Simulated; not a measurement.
Fractional charge and spin in the 6p shell of plutonium: the spin-up occupation runs from 2 to 3 and the spin-down occupation from 2 to 3; the fullest corner is Pu, [Hg] 5f(up 3, down 3) 7s2 6p(up 3, down 3). Calculated with a radial shooting solver on a logarithmic mesh with Libxc functionals: scalar-relativistic Kohn-Sham, r2SCAN, spin-polarised, spherical densities, finite nucleus; meta-GGA in the generalised Kohn-Sham scheme; Fermi nuclear charge, rms radius of each element as measured or else 0.836 A^(1/3) + 0.57 fm. Energy (eV) above the fullest corner. The planes named below are the two flat planes that join the four corners, with an edge along up + down = one added electron.

| down \ up | 2 | 2.5 | 3 |
|---|---|---|---|
| 2 | 65.259 | 45.093 | 27.391 |
| 2.5 | 45.093 | 27.685 | 12.613 |
| 3 | 27.391 | 12.613 | 0.000 |

Corners above the fullest one (they belong to Pu+ and the next ion): (up 3, down 2) 27.391 eV, (up 2, down 3) 27.391 eV, (up 2, down 2) 65.259 eV. With half an added electron in each spin the energy lies 0.294 eV from the planes, and with half an added electron in spin up alone -1.232 eV. The planes are only a guide here: the flat-plane condition holds for ground states with one frontier orbital, while this shell lies below other occupied shells, so the corners above the fullest one are inner-hole states and not the ground states of those ions.

Cost: 6 timed runs behind this needed 0.43 to 0.45 s of wall time each (median 0.43 s), on one thread (processor not recorded).
